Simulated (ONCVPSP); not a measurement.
## Configuration tests for astatine (At) (ONCV)

- Element: astatine
- Generator: ONCVPSP 4.0.1
- Type: optimised norm-conserving Vanderbilt (ONCV)
- Functional: PBE
- Relativity: scalar-relativistic
- Frozen core: [Kr] 4d10 4f14
- Valence charge: 25
- Reference configuration: 5s2 5p6 5d10 6s1.5 6p5.5
- Partial waves: 5s+6s: rc 1.20 bohr, ncon 3, nbas 6, qcut 11 1/bohr, 2 projectors; 5p+6p: rc 1.40 bohr, ncon 5, nbas 10, qcut 12.5 1/bohr, 2 projectors; 5d: rc 1.72 bohr, ncon 4, nbas 9, qcut 12 1/bohr, 2 projectors, debl 2.8 Ha
- Local potential: polynomial inside 1.05 bohr (lpopt 5, dvloc0 0 Ha)
- Core correction: Teter function, fcfact 4.75, rcfact 1.2

Energies are relative to the spin-unpolarised reference configuration 5s2 5p6 5d10 6s1.5 6p5.5; without spin polarisation the order of configurations can differ from experiment.

```tsv
valence configuration	charge	ΔE all-electron (eV)	error AE − PS (meV)
5s2 5p6 5d10 6s2 6p5	0	-6.393	+0.7
5s2 5p6 5d10 6s2 6p4	+1	4.092	-3.8
5s2 5p6 5d10 6s2 6p3	+2	22.795	-12
5s2 5p6 5d9 6s2 6p5	+1	39.976	-32
```

Levels in the configuration 5s2 5p6 5d10 6s2 6p3:

```csv
level,all-electron (eV),pseudo (eV)
5s,-205.686,-205.686
5p,-135.967,-135.968
5d,-58.653,-58.654
6s,-37.240,-37.238
6p,-23.073,-23.072
```

The ONCVPSP run behind this needed 4.9 s of wall time on one thread (processor not recorded).
